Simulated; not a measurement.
One start relaxed at several levels (unnamed code in def2-TZVPD; correlated levels with the program's default frozen cores; r2SCANh unrestricted, CAM-B3LYP unrestricted, MP2 restricted, CCSD(T) restricted): [HSe]−, multiplicity 1.

```xyz
2

Se     0.0525    -0.0198    -0.6575
H     -0.0525     0.0198     0.6575
```
Charge -1, spin multiplicity 1.

MP2 started from a stationary point reached with r2SCANh/def2-TZVPD; CCSD(T) started from a stationary point reached with r2SCANh/def2-TZVPD. Bonds are judged by distance (1.2 times the sum of covalent radii, 1.32 for bridging hydrogen, 1.5 where pieces are held stiffly; atoms across a flat four-ring of two O, N, S or halogen bridges, and doubly bridged s-block atoms, are not joined).

```json
[
 {"level": "r2SCANh", "first stationary point": "minimum", "lowering from it (kcal/mol)": "0.0", "final structure": "same bonds", "point group": "C∞v", "Se–H bonds (Å)": "1.469", "lowest mode (cm⁻¹)": "2406", "rough cost (core-s, shared machine)": "30"},
 {"level": "CAM-B3LYP", "first stationary point": "minimum", "lowering from it (kcal/mol)": "0.0", "final structure": "same bonds", "point group": "C∞v", "Se–H bonds (Å)": "1.470", "lowest mode (cm⁻¹)": "2398", "rough cost (core-s, shared machine)": "20"},
 {"level": "MP2", "first stationary point": "minimum", "lowering from it (kcal/mol)": "0.0", "final structure": "same bonds", "point group": "C∞v", "Se–H bonds (Å)": "1.466", "lowest mode (cm⁻¹)": "2459", "rough cost (core-s, shared machine)": "20 (from a pre-relaxed start)"},
 {"level": "CCSD(T)", "first stationary point": "minimum", "lowering from it (kcal/mol)": "0.0", "final structure": "same bonds", "point group": "C∞v", "Se–H bonds (Å)": "[?]", "lowest mode (cm⁻¹)": "[?]", "rough cost (core-s, shared machine)": "90 (from a pre-relaxed start)"}
]
```

**Question.** Estimate the withheld CCSD(T) entries.

**Answer.** 
- CCSD(T), Se–H bonds (Å): 1.477
- CCSD(T), lowest mode (cm⁻¹): 2368

No other multiplicity that converged ends lower.
r2SCANh, CAM-B3LYP: At the end point <S²> = 0.00.
